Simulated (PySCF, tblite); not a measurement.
Species: C8H6ClN.
SMILES: `C#C[C@@H]1[C@@H]2C[C@@]1(Cl)[C@@H]2C#N`

The calculation used PBE0/pcSseg-1 in PySCF (dipole) on a GFN2-xTB geometry, gas phase.

Take the most abundant isotopes and a rigid rotor. 

(1) What are A, B and C (GHz)?

(2) What kind of rotor is it?

(3) What does the inertial defect say?

(4) Give the coordinates in the principal-axis frame, origin at the centre of mass.

(5) Predict some low-J microwave lines.

(6) Estimate the classical rotational partition function at 25 K, 200 K and 500 K.

Answers

(1) Ia = 339.56, Ib = 494.64, Ic = 627.72 u·Å²; 505379 MHz·u·Å²/I gives 1488, 1022 and 805.1 MHz, that is A = 1.4884, B = 1.0217, C = 0.8051 GHz.

(2) An asymmetric top. Ray's parameter κ = (2B − A − C)/(A − C) = -0.366; −1 is the prolate and +1 the oblate limit.

(3) Not planar: Δ = Ic − Ia − Ib = -206.48 u·Å². For a rigid frame Δ = −2 Σ m c², so Σ m c² = 103.24 u·Å² lies off the ab plane: 16.67 from hydrogen and 86.57 from heavier atoms. The atom farthest from that plane is 2.57 Å away.

(4) The sense of each axis is arbitrary; atoms in the order of the calculation.
```
atom  mass (u)   a (Å)   b (Å)   c (Å)
  C1    12.000   3.139   0.992  -0.837
  C2    12.000   1.965   0.905  -0.618
  C3    12.000   0.555   0.798  -0.363
  C4    12.000   0.006   1.241   1.019
  C5    12.000   0.695   0.009   1.632
  C6    12.000   0.021  -0.476   0.340
 Cl7    34.969   0.014  -2.102  -0.297
  C8    12.000  -1.228   0.342   0.755
  C9    12.000  -2.162   0.737  -0.256
 N10    14.003  -2.918   1.059  -1.052
 H11     1.008   4.165   1.073  -1.041
 H12     1.008  -0.018   1.128  -1.232
 H13     1.008  -0.012   2.249   1.414
 H14     1.008   1.781   0.009   1.634
 H15     1.008   0.292  -0.372   2.567
 H16     1.008  -1.760  -0.021   1.637
```

(5) The dipole components are |μa| = 2.79 D, |μb| = 0.65 D, |μc| = 3.32 D. The squared components, which scale the intensities, stand as 0.71 : 0.04 : 1.00 (a : b : c). Some lines, for components of 0.1 D or more:

| type | branch | J(Ka,Kc) | MHz | lower level (cm⁻¹) |
| --- | --- | --- | --- | --- |
| a | Q | 2(1,1) ← 2(1,2) | 650 | 0.191 |
| b | Q | 4(2,2) ← 4(1,3) | 1501 | 0.658 |
| a | R | 1(0,1) ← 0(0,0) | 1827 | 0.000 |
| b | Q | 2(2,1) ← 2(1,2) | 2050 | 0.191 |
| b | Q | 4(1,3) ← 4(0,4) | 2169 | 0.586 |
| c | R | 1(1,0) ← 0(0,0) | 2510 | 0.000 |
| b | Q | 4(2,3) ← 4(1,4) | 2888 | 0.588 |
| c | Q | 4(4,1) ← 4(3,1) | 3873 | 0.789 |
| b | R | 2(1,2) ← 1(0,1) | 3904 | 0.061 |
| a | R | 3(0,3) ← 2(0,2) | 5267 | 0.181 |
| b | R | 3(1,3) ← 2(0,2) | 5432 | 0.181 |
| b | R | 4(0,4) ← 3(1,3) | 6706 | 0.362 |
| a | R | 4(2,3) ← 3(2,2) | 7260 | 0.442 |
| a | R | 4(3,2) ← 3(3,1) | 7401 | 0.539 |
| a | R | 4(2,2) ← 3(2,1) | 7694 | 0.451 |
| b | R | 3(3,1) ← 2(2,0) | 8329 | 0.262 |
| c | R | 3(3,0) ← 2(2,0) | 8340 | 0.262 |
| b | R | 3(3,0) ← 2(2,1) | 8399 | 0.260 |

(6) Point group C1, symmetry number σ = 1; q = (√π/σ)·√((kT/h)³/(ABC)), k/h = 20836.6 MHz/K: 19000 at 25 K, 431000 at 200 K, 1700000 at 500 K.

Its GFN2-xTB frequencies are all real (lowest 95 cm⁻¹). These are rigid-rotor constants of the computed structure; measured ground-state constants (B0) also hold zero-point vibration. Quadrupole hyperfine structure (14N, 35Cl) is left out.

Wall times with 16 atoms in the input: PBE0/pcSseg-1 NMR shielding in PySCF, 56 s, on one thread of Intel Xeon. The hosts were shared with other jobs, which can slow a run.
